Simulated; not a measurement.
All-electron atom: the zinc ion Zn3+ in [Ne] 3p6 3d9 4f2 (not the ground configuration).

Method: Dirac Kohn-Sham, LDA (Slater exchange, Perdew-Wang correlation), spin-unpolarised, spherical densities, finite nucleus; open shells fill j = l - 1/2 first; Fermi nuclear charge, rms radius 3.9283 fm; computed with a radial shooting solver on a logarithmic mesh with Libxc functionals.

Energy parts (eV):
part                       energy
total                  -48377.237
kinetic                 49248.768
electron-nucleus      -114867.375
Hartree                 19031.286
exchange-correlation    -1789.916

Orbitals (lengths in bohr, moments of r in powers of bohr):
| orbital | occ. | eigenvalue (eV) | <r^4> | small-component weight |
|---|---|---|---|---|
| 1s1/2 | 2 | -9594.317 | 0.00002995 | 1.17e-02 |
| 2s1/2 | 2 | -1239.031 | 0.006346 | 2.23e-03 |
| 2p1/2 | 2 | -1102.974 | 0.004505 | 2.23e-03 |
| 2p3/2 | 4 | -1079.075 | 0.004772 | 2.19e-03 |
| 3s1/2 | 0 | -205.5366 | 0.4125 | 5.24e-04 |
| 3p1/2 | 2 | -161.6969 | 0.4935 | 4.82e-04 |
| 3p3/2 | 4 | -158.3844 | 0.5198 | 4.72e-04 |
| 3d3/2 | 4 | -84.0728 | 0.9149 | 3.71e-04 |
| 3d5/2 | 5 | -83.6040 | 0.9303 | 3.68e-04 |
| 4p1/2 | 0 | -39.6026 | 29.57 | 9.00e-05 |
| 4p3/2 | 0 | -39.1511 | 30.73 | 8.87e-05 |
| 4f5/2 | 2 | -13.3848 | 379.2 | 2.06e-05 |
| 4f7/2 | 0 | -13.3840 | 379.3 | 2.05e-05 |

The highest occupied level is 4f5/2 at -13.385 eV. The configuration is held as typed, so some empty levels lie below it. The electron density at the nucleus is 2.462e+04 e/bohr^3.

The run behind this took 0.08 s of wall time on one thread of Arm Neoverse V2. The host was shared, so the time is rough.
